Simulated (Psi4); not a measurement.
Input for Psi4:
```
memory 2 GB

molecule mol {
-1 1
C     0.878742   -0.577462    0.011782
C     2.361287   -0.210903    0.018924
C     0.052607    0.709878    0.084698
H     0.663317   -1.194155    0.896615
H     0.684162   -1.220681   -0.873795
H     2.995668   -1.101675    0.039681
Cl   -1.731620    0.119089    0.008980
H     2.611738    0.368780   -0.870239
H     2.586503    0.400820    0.891583
H     0.140340    1.193323   -0.928931
}

set {
  basis 3-21g
  reference rks
}

energy('bp86')
print_variables()
```

### Question
Give the total energy at the level BP86/3-21G in Psi4.

### Answer
-575.2415 Eh

### Question
Give the nuclear repulsion energy at the level BP86/3-21G.

### Answer
147.0528 Eh

### Question
Predict the number of basis functions from BP86/3-21G.

### Answer
52

A gas-phase anion may not be bound at this level; its values then depend on the basis.
